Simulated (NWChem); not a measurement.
Species: C2H4GeO2; SMILES [O]1[GeH2][O]C=C1

```xyz
9

C      0.0000    -0.6703     1.6118
C      0.0000     0.6703     1.6118
O      0.0000     1.3034     0.3948
Ge     0.0000     0.0000    -0.8523
O      0.0000    -1.3034     0.3948
H      0.0000    -1.3170     2.4892
H      0.0000     1.3170     2.4892
H     -1.2924     0.0000    -1.6811
H      1.2924     0.0000    -1.6811
```
Atoms are numbered in this order, from 1.

Computed with NWChem. Pople sets run with spherical d functions. Geometry: optimised at PBE0/def2-SVP. Total energies compare along this basis series because the functional is fixed.

```csv
level,basis functions,energy (Ha),highest occupied level (eV),orbital gap (eV),dipole (D)
PBE/STO-3G,42,-2278.4557,-0.99,4.44,1.37
PBE/3-21G,66,-2294.1843,…,…,0.98
PBE/6-31G*,96,-2305.1931,-4.26,3.33,0.94
PBE/6-311G**,140,-2305.5107,-4.53,3.40,0.97
```

Question: Complete the blanks.

Answer: 
- PBE/3-21G, highest occupied level (eV): -4.22
- PBE/3-21G, orbital gap (eV): 3.69
